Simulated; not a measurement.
The numbers below are computed, except where a source is named.
Q: Bh4+, 103 electrons, occupied as [Rn] 5f14 6d3. Code: a radial shooting solver on a logarithmic mesh with Libxc functionals. Model: scalar-relativistic Kohn-Sham, r2SCAN, spin-unpolarised, spherical densities, finite nucleus; meta-GGA in the generalised Kohn-Sham scheme; Fermi nuclear charge, rms radius 5.97 fm (estimated from 0.836 A^(1/3) + 0.57 fm). Some entries of the table are withheld. Estimate them.

orbital  occ.  eigenvalue (hartree)  <r> (bohr)  <r^2> (bohr^2)
1s          2             -6250.306     0.01069       0.0001649
2s          2             -1247.141     0.04482        0.002411
2p          6             -966.7836     0.04411        0.002397
3s          2                   (1)      0.1164         0.01558
3p          6             -255.9899      0.1246         0.01807
3d         10             -205.3959         (2)         0.01534
4s          2             -93.46379      0.2488         0.06988
4p          6             -68.91582      0.2754             (3)
4d         10             -49.54876         (4)         0.09295
4f         14             -30.90864      0.2720         0.08550
5s          2             -24.12035      0.4983          0.2775
5p          6             -16.13480      0.5705             (5)
5d         10              -9.24437      0.6492             (6)
6s          2              -5.18324       1.053           1.235
6p          6              -3.16285       1.308           1.912
5f         14              -2.89838      0.8254          0.8018
6d          3              -1.54519       1.806           3.688
7s          0              -1.47930       2.368           6.218
7p          0              -1.03390       3.018           10.09

A: 
(1) 3s eigenvalue (hartree): -331.5301
(2) 3d <r> (bohr): 0.1146
(3) 4p <r^2> (bohr^2): 0.08609
(4) 4d <r> (bohr): 0.2845
(5) 5p <r^2> (bohr^2): 0.3650
(6) 5d <r^2> (bohr^2): 0.4778

Cost: the calculation behind this took 0.2 s on one thread (processor not recorded).
